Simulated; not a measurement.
Gas-phase electronic energies from the program, PBE0-D4/def2-TZVP geometries. CCSD(T)/CBS adds triple-zeta CCSD(T) − MP2 to the extrapolated MP2 energy (def2 sets, frozen cores). DFT in def2-TZVPP. For Ge outer-core shells are correlated without core-valence functions, which leaves a few kJ/mol of doubt a bond. Scalar relativity is left out up to krypton. One conformer a species, not always the lowest.

`N#C[Si](N)(N)Cl` + `[SH][GeH3]` → `N#C[S][GeH3]` + `N[SiH](N)Cl`  (substitution at a C–Si bond)

```tsv
species	PBE-QIDH energy (Eh)
`N#C[Si](N)(N)Cl`	-953.99801
`[SH][GeH3]`	-2476.80922
`N#C[S][GeH3]`	-2568.95288
`N[SiH](N)Cl`	-861.82585
```

Problem. Work out ΔE.

Solution. ΔE = (-2568.95288) + (-861.82585) − (-953.99801) − (-2476.80922) = 0.02850 Eh = +0.78 eV. CCSD(T)/CBS gives +0.82 eV.

Largest T1 diagnostic among the species: 0.013.

From PBE to PBE0 (25 % exact exchange), in def2-TZVPP and without D4, ΔE moves by +0.08 eV. In def2-TZVPP, CCSD(T) changes the Hartree–Fock value by −0.08 eV (the triples alone add −0.03 eV) and MP2 changes it by −0.11 eV.

Wall times of runs on species here (6 to 10 atoms): PBE0-D4/def2-TZVPP single point (4 runs), 1.6 to 5.5 s each; PBE0-D4/def2-TZVP vibrational analysis (4 runs), 33 s to 2.4 min each. They ran on 2 to 4 threads of AMD EPYC 7B13 (where recorded). Some hosts were shared, and the program was a development build.
